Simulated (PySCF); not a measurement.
PySCF input (M06-2X/def2-TZVPD):

```python
from pyscf import gto, scf, dft

mol = gto.M(
    atom='''
    In    0.00000000    0.00000000    0.00000000
    Br   -0.00000000   -0.00000000   -2.36845066
    Br    0.00000000    0.00000000    2.36845066
    ''',
    basis='def2-tzvpd',
    ecp='def2-tzvp',
    charge=0,
    spin=1,
    symmetry='D2h',
    verbose=4,
)

mf = dft.UKS(mol, xc='m062x').density_fit(auxbasis='def2-universal-jkfit')
mf.grids.level = 4
mf.conv_tol = 1e-9
mf.max_cycle = 100
mf.max_memory = 1500
mf.kernel()
if not mf.converged:
    mf = mf.newton()
    mf.kernel(mf.make_rdm1())
mf.analyze()
```

Output:

```
ECP def2-tzvp not found for  Br
PySCF version 2.14.0

[INPUT] verbose = 4
[INPUT] num. atoms = 3
[INPUT] num. electrons = 91
[INPUT] charge = 0
[INPUT] spin (= nelec alpha-beta = 2S) = 1
[INPUT] symmetry D2h subgroup None
[INPUT] Mole.unit = angstrom
[INPUT] Symbol           X                Y                Z      unit          X                Y                Z       unit  Magmom
[INPUT]  1 In     0.000000000000   0.000000000000   0.000000000000 AA    0.000000000000   0.000000000000   0.000000000000 Bohr   0.0
[INPUT]  2 Br     0.000000000000   0.000000000000  -2.368450660000 AA    0.000000000000   0.000000000000  -4.475723086945 Bohr   0.0
[INPUT]  3 Br     0.000000000000   0.000000000000   2.368450660000 AA    0.000000000000   0.000000000000   4.475723086945 Bohr   0.0

nuclear repulsion = 465.287945555471
point group symmetry = Dooh, use subgroup D2h
symmetry origin: [0. 0. 0.]
symmetry axis x: [1. 0. 0.]
symmetry axis y: [0. 1. 0.]
symmetry axis z: [0. 0. 1.]
num. orbitals of irrep Ag = 40
num. orbitals of irrep B1g = 10
num. orbitals of irrep B2g = 17
num. orbitals of irrep B3g = 17
num. orbitals of irrep Au = 8
num. orbitals of irrep B1u = 34
num. orbitals of irrep B2u = 22
num. orbitals of irrep B3u = 22
number of shells = 56
number of NR pGTOs = 321
number of NR cGTOs = 170
basis = def2-tzvpd
ecp = def2-tzvp

******** <class 'pyscf.df.df_jk.DFSymAdaptedUKS'> ********
method = DFSymAdaptedUKS
initial guess = minao
damping factor = 0
level_shift factor = 0
DIIS = <class 'pyscf.scf.diis.CDIIS'>
diis_start_cycle = 1
diis_space = 8
diis_damp = 0
SCF conv_tol = 1e-09
SCF conv_tol_grad = None
SCF max_cycles = 100
direct_scf = False
number electrons alpha = 46  beta = 45
XC library pyscf.dft.libxc version 7.1.2
    S. Lehtola, C. Steigemann, M. J. T. Oliveira, and M. A. L. Marques,  SoftwareX 7, 1–5 (2018)
XC functionals = m062x
    Y. Zhao and D. G. Truhlar,  Theor. Chem. Acc. 120, 215 (2008)
    Y. Zhao and D. G. Truhlar,  Theor. Chem. Acc. 120, 215 (2008)
radial grids:
    Treutler-Ahlrichs [JCP 102, 346 (1995); DOI:10.1063/1.469408] (M4) radial grids

becke partition: Becke, JCP 88, 2547 (1988); DOI:10.1063/1.454033
pruning grids: <function nwchem_prune>
grids dens level: 4
[...]
beta  HOMO (B3g) = -0.358999511342837  LUMO (Ag) = -0.0899252646591648
  HOMO = -0.213310543256  LUMO = -0.0899252646592  gap/eV = 3.35748
Extra cycle  E= -5338.52193256902  delta_E= -2.36e-11  |g|= 3.31e-06  |ddm|= 2.05e-05
converged SCF energy = -5338.52193256902  <S^2> = 0.75358938  2S+1 = 2.0035862
**** SCF Summaries ****
Total Energy =                       -5338.521932569022283
Nuclear Repulsion Energy =             465.287945555471310
One-electron Energy =                -8429.663980901297691
Two-electron Energy =                 2625.854102776804666
Two-electron Coulomb Energy =         2825.450786185675042
DFT Exchange-Correlation Energy =     -199.596683408870263
HOMO-LUMO gap [eV] =                     3.357484445080248
Wave-function symmetry = Ag
alpha occupancy for each irrep:     Ag  B1g  B2g  B3g   Au  B1u  B2u  B3u
                                    13    2    5    5    1   10    5    5
beta  occupancy for each irrep:     Ag  B1g  B2g  B3g   Au  B1u  B2u  B3u
                                    12    2    5    5    1   10    5    5
**** MO energy ****
alpha MO #1 (Ag #1), energy= -485.369432962765 occ= 1
alpha MO #2 (B1u #1), energy= -485.369427927491 occ= 1
alpha MO #3 (Ag #2), energy= -63.3547622051556 occ= 1
alpha MO #4 (B1u #2), energy= -63.3547427594389 occ= 1
alpha MO #5 (Ag #3), energy= -57.1738616924078 occ= 1
alpha MO #6 (B1u #3), energy= -57.1738556531794 occ= 1
alpha MO #7 (B2g #1), energy= -57.1720299004571 occ= 1
alpha MO #8 (B3g #1), energy= -57.172029900457 occ= 1
alpha MO #9 (B2u #1), energy= -57.1720283428408 occ= 1
alpha MO #10 (B3u #1), energy= -57.1720283428409 occ= 1
alpha MO #11 (Ag #4), energy= -9.02143055512737 occ= 1
alpha MO #12 (B1u #4), energy= -9.02141902668566 occ= 1
alpha MO #13 (Ag #5), energy= -6.84349924720998 occ= 1
alpha MO #14 (B1u #5), energy= -6.84349786242515 occ= 1
alpha MO #15 (B2g #2), energy= -6.83773932844573 occ= 1
alpha MO #16 (B3g #2), energy= -6.83773932844572 occ= 1
alpha MO #17 (B2u #2), energy= -6.83773931552251 occ= 1
alpha MO #18 (B3u #2), energy= -6.83773931552252 occ= 1
alpha MO #19 (Ag #6), energy= -4.93053639426113 occ= 1
alpha MO #20 (B2u #3), energy= -3.30703611537135 occ= 1
alpha MO #21 (B3u #3), energy= -3.30703611537137 occ= 1
alpha MO #22 (B1u #6), energy= -3.30317729277711 occ= 1
alpha MO #23 (Ag #7), energy= -2.87603749296779 occ= 1
alpha MO #24 (B1u #7), energy= -2.87602403470903 occ= 1
alpha MO #25 (B2g #3), energy= -2.87434139731168 occ= 1
alpha MO #26 (B3g #3), energy= -2.87434139731167 occ= 1
alpha MO #27 (B2u #4), energy= -2.87434088115366 occ= 1
alpha MO #28 (B3u #4), energy= -2.87434088115367 occ= 1
alpha MO #29 (B1u #8), energy= -2.87026237637899 occ= 1
alpha MO #30 (Ag #8), energy= -2.87026187694505 occ= 1
alpha MO #31 (Au #1), energy= -2.87026150722477 occ= 1
alpha MO #32 (B1g #1), energy= -2.87026100810976 occ= 1
alpha MO #33 (Ag #9), energy= -0.961395148282864 occ= 1
alpha MO #34 (Ag #10), energy= -0.926567730499315 occ= 1
alpha MO #35 (B1g #2), energy= -0.926561956713642 occ= 1
alpha MO #36 (B2g #4), energy= -0.925276923706985 occ= 1
alpha MO #37 (B3g #4), energy= -0.925276923706988 occ= 1
alpha MO #38 (B1u #9), energy= -0.860643540383101 occ= 1
alpha MO #39 (Ag #11), energy= -0.835830464023858 occ= 1
alpha MO #40 (Ag #12), energy= -0.48348276190849 occ= 1
alpha MO #41 (B1u #10), energy= -0.429187762500419 occ= 1
alpha MO #42 (B2u #5), energy= -0.378919825882669 occ= 1
alpha MO #43 (B3u #5), energy= -0.378919825882669 occ= 1
alpha MO #44 (B2g #5), energy= -0.364718618481159 occ= 1
alpha MO #45 (B3g #5), energy= -0.364718618481159 occ= 1
alpha MO #46 (Ag #13), energy= -0.213310543255872 occ= 1
alpha MO #47 (B2u #6), energy= -0.0464484418813385 occ= 0
alpha MO #48 (B3u #6), energy= -0.0464484418813456 occ= 0
alpha MO #49 (Ag #14), energy= 0.00508317986361561 occ= 0
alpha MO #50 (B1u #11), energy= 0.0127341930435207 occ= 0
alpha MO #51 (B2u #7), energy= 0.0357334180570916 occ= 0
alpha MO #52 (B3u #7), energy= 0.0357334180571058 occ= 0
alpha MO #53 (Ag #15), energy= 0.0363650323422316 occ= 0
alpha MO #54 (B2g #6), energy= 0.0392769018831505 occ= 0
alpha MO #55 (B3g #6), energy= 0.039276901883099 occ= 0
alpha MO #56 (Ag #16), energy= 0.0501453899189085 occ= 0
alpha MO #57 (B1g #3), energy= 0.0501456393770923 occ= 0
alpha MO #58 (B1u #12), energy= 0.0773660275210517 occ= 0
alpha MO #59 (Ag #17), energy= 0.111903487604285 occ= 0
alpha MO #60 (B2u #8), energy= 0.122253893577948 occ= 0
alpha MO #61 (B3u #8), energy= 0.122253893577941 occ= 0
alpha MO #62 (B2g #7), energy= 0.125443556745735 occ= 0
alpha MO #63 (B3g #7), energy= 0.125443556745623 occ= 0
alpha MO #64 (B1u #13), energy= 0.152595998054305 occ= 0
alpha MO #65 (B1u #14), energy= 0.155511334751848 occ= 0
alpha MO #66 (Au #2), energy= 0.155513159309209 occ= 0
alpha MO #67 (Ag #18), energy= 0.1555653642942 occ= 0
alpha MO #68 (Ag #19), energy= 0.176285687088564 occ= 0
alpha MO #69 (B1g #4), energy= 0.176287614959674 occ= 0
alpha MO #70 (Ag #20), energy= 0.193299680407856 occ= 0
alpha MO #71 (B2g #8), energy= 0.201968009166494 occ= 0
alpha MO #72 (B3g #8), energy= 0.201968009166428 occ= 0
alpha MO #73 (B1u #15), energy= 0.223789355199952 occ= 0
alpha MO #74 (B2u #9), energy= 0.252463458430682 occ= 0
alpha MO #75 (B3u #9), energy= 0.252463458430654 occ= 0
alpha MO #76 (B1g #5), energy= 0.252885863259547 occ= 0
alpha MO #77 (Ag #21), energy= 0.252885907857802 occ= 0
alpha MO #78 (B1u #16), energy= 0.261993400194027 occ= 0
alpha MO #79 (B2g #9), energy= 0.336453345155788 occ= 0
alpha MO #80 (B3g #9), energy= 0.336453345155816 occ= 0
alpha MO #81 (Ag #22), energy= 0.344635199502667 occ= 0
alpha MO #82 (B2u #10), energy= 0.407999184297296 occ= 0
alpha MO #83 (B3u #10), energy= 0.407999184297374 occ= 0
alpha MO #84 (B1u #17), energy= 0.415372583011553 occ= 0
alpha MO #85 (B2u #11), energy= 0.479192570996368 occ= 0
alpha MO #86 (B3u #11), energy= 0.479192570996332 occ= 0
alpha MO #87 (B1u #18), energy= 0.482080271062799 occ= 0
alpha MO #88 (Au #3), energy= 0.482092528629671 occ= 0
alpha MO #89 (Ag #23), energy= 0.482596976677762 occ= 0
alpha MO #90 (B2g #10), energy= 0.491824924089657 occ= 0
alpha MO #91 (B3g #10), energy= 0.491824924089502 occ= 0
alpha MO #92 (Ag #24), energy= 0.518614758019208 occ= 0
alpha MO #93 (B1g #6), energy= 0.518627862009359 occ= 0
alpha MO #94 (Ag #25), energy= 0.557703785852313 occ= 0
alpha MO #95 (B2u #12), energy= 0.584746876165305 occ= 0
alpha MO #96 (B3u #12), energy= 0.584746876165276 occ= 0
alpha MO #97 (B1u #19), energy= 0.612277245736514 occ= 0
alpha MO #98 (B2g #11), energy= 0.614523943547497 occ= 0
alpha MO #99 (B3g #11), energy= 0.614523943547438 occ= 0
alpha MO #100 (Ag #26), energy= 0.616815336847027 occ= 0
alpha MO #101 (B2u #13), energy= 0.680068148185221 occ= 0
alpha MO #102 (B3u #13), energy= 0.680068148185228 occ= 0
[...]
```

This state (charge 0, doublet) is run at the relaxed geometry of the species with charge 1 and multiplicity 1.
